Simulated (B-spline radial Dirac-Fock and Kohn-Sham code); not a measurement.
# X-ray scattering factor of Pa⁺

System: Pa⁺ in the configuration 1s2 2s2 2p6 3s2 3p6 3d10 4s2 4p6 4d10 4f14 5s2 5p6 5d10 5f2 6s2 6p6 7s2.

Level of theory: Dirac-Fock orbitals of the configuration average with a finite nucleus; an atomic code on a B-spline grid. f₀ is the Fourier transform of the spherical electron density, S the Waller-Hartree incoherent function, and s = sin θ/λ. The electron scattering factor follows from the Mott-Bethe formula f_e = 0.023934 Å⁻¹·(Z − f₀)/s².

```csv
s (Å⁻¹),f₀,S,f_e (Å)
0,90.000,0.000,–
0.05,88.478,1.880,24.147
0.1,84.836,5.248,14.753
0.15,80.510,8.442,11.159
0.2,76.139,11.454,8.892
0.25,71.889,14.290,7.318
0.3,67.866,17.008,6.152
0.35,64.149,19.568,5.246
0.4,60.757,21.903,4.524
0.45,57.659,24.030,3.941
0.5,54.809,26.016,3.465
0.6,49.702,29.775,2.746
0.7,45.239,33.314,2.235
0.8,41.340,36.603,1.857
0.9,37.938,39.629,1.568
1,34.951,42.373,1.341
1.1,32.293,44.820,1.161
1.2,29.895,46.989,1.016
1.4,25.716,50.701,0.797
1.6,22.264,53.908,0.643
1.8,19.517,56.819,0.528
2,17.421,59.508,0.440
2.5,14.175,65.366,0.294
3,12.138,69.902,0.210
3.5,10.310,73.224,0.158
4,8.630,75.704,0.123
5,6.241,79.256,0.081
6,5.056,81.727,0.057
```

f₀ starts at the number of electrons, 90, and has fallen to half at s ≈ 0.71 Å⁻¹. The sum of ⟨r²⟩ over the electrons is 88.18 bohr². For an ion f_e diverges as s goes to zero, because of the net charge.

Values without a named source are computed, but for edge energies of neutral atoms, which are taken from tables.
